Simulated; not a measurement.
Po25+, 59 electrons, occupied as [Kr] 4d10 4f13. All-electron calculation, non-relativistic Kohn-Sham, TPSS, spin-polarised, spherical densities, point nucleus; open shells are filled with parallel spins first (spin-orbit coupling, left out, can overturn this in heavy ions); meta-GGA in the generalised Kohn-Sham scheme; relativity is left out, which matters for an element this heavy. Program: a radial shooting solver on a logarithmic mesh with Libxc functionals.

Unscreened Slater integrals over Kohn-Sham orbitals (hartree). They are taken over the spin-up orbitals.

integral,value
"F0(4f,4f)",2.2889
"F2(4f,4f)",1.1855
"F4(4f,4f)",0.76660
"F6(4f,4f)",0.55856
"F0(4f,4d)",2.2329
"F2(4f,4d)",1.1158
"F4(4f,4d)",0.72398
"G1(4f,4d)",1.2177
"G3(4f,4d)",0.81222
"G5(4f,4d)",0.58839
"F0(4f,4p)",2.2251
"F2(4f,4p)",1.1207
"G2(4f,4p)",0.91636
"G4(4f,4p)",0.66085
"F0(4d,4d)",2.2099
"F2(4d,4d)",1.1341
"F4(4d,4d)",0.76679
"F0(4d,4p)",2.2020
"F2(4d,4p)",1.1383
"G1(4d,4p)",1.4127
"G3(4d,4p)",0.90201
"F0(4p,4p)",2.1991
"F2(4p,4p)",1.1574

Derived for the open shells (J is the average intra-shell exchange parameter used in DFT+U). 4f: F4/F2 = 0.647, F6/F2 = 0.471, J = (286 F2 + 195 F4 + 250 F6)/6435 = 0.09762 hartree.

The calculation behind this took 0.17 s on one thread (processor not recorded).
